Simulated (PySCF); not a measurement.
An unknown is described by computed data only.

Formula: C2H6F2Te.

- UV, first state: lowest singlet excitation: 6.24 eV (199 nm, f = 0.117) [TDDFT B3LYP/def2-SVPD]
- Rotational structure: rotational constants A, B, C: 3.731, 2.438, 2.127 GHz [PBE0-D3(BJ)/def2-SVP]
- NMR, other nuclei: isotropic shieldings of nuclei other than C and H, by class: 251 (2 F) ppm [GIAO B3LYP/pcSseg-1 (def2-TZVP on Te)]
- Valence photoelectron: vertical ionisation energy: 10.41 eV [ΔSCF B3LYP/def2-SVPD]
- Polarisability: 67.4 au [B3LYP/def2-SVPD]
- Triplet: lowest triplet excitation (Tamm–Dancoff): 5.18 eV [TDA B3LYP/def2-SVPD]
- Dipole: 1.11 D [B3LYP/def2-SVPD]
- 13C NMR: chemical shifts (computed TMS as zero) by class: 34.3 (2 C) ppm [GIAO B3LYP/pcSseg-1 (def2-TZVP on Te)]
- 1H NMR: chemical shifts (computed TMS as zero) by class: 2.33 (6 H) ppm [GIAO B3LYP/pcSseg-1 (def2-TZVP on Te)]

Electronic properties: PySCF, gas phase, density fitting. Levels stand in brackets. Geometry: PBE0-D3(BJ)/def2-SVP; no solvent, vibrations or thermal averaging. Atoms past krypton carry effective core potentials; spin–orbit coupling is left out. NMR classes are plain means over equivalent atoms (diastereotopic ones count apart unless rotation or inversion swaps them), as if these changed places fast.

**Question.** Give a SMILES that accounts for the data.

**Answer.** 2 carbons fall into 1 class: carbon bonded to Te and 3 H (34.3 ppm, 2 C). All hydrogens form one class (2.33 ppm): hydrogen on carbon. The other shieldings belong to: 251 ppm, fluorine bonded to Te. By its constants the optimised geometry is an asymmetric top. Structure: TeF2Me2, `C[Te](C)(F)F`. The assignments are read from this structure; whether some other isomer fits the data as well wasn't checked. NMR values of atoms bound to Te lack the spin–orbit term that these neighbours bring.

Wall time of the runs with 11 atoms in the input: B3LYP/pcSseg-1 Te:def2-TZVP NMR shielding, 14 s; PBE0-D3(BJ)/def2-SVP geometry optimisation, 36 s; TDDFT B3LYP/def2-SVPD, 76 s. They ran on one thread (processor not recorded). The times give a sense of scale, and aren't a controlled comparison.
